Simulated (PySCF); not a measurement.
Correlation energy of Cf²⁺ (californium, charge +2)

[Rn] 5f9 7s1, one real determinant (an excited configuration). Calculation: PySCF 2.14, in cc-pVDZ-X2C; scalar relativity by spin-free X2C-1e. Frozen: [Xe] 4f14 5d10; 18 electrons correlated.

| level | correlation energy (mhartree) |
| --- | --- |
| CCSD | -536.05 |
| (T) | -13.43 |
| CCSD(T) | -549.48 |

Diagnostics: T1 = 0.0078, D1 = 0.0300, largest double amplitude 0.033.

Is a single reference adequate?

Yes, within this model without spin-orbit coupling: T1 lies below 0.03 and no double amplitude reaches 0.07.

The reference is one real determinant that mixes LS terms of this configuration.
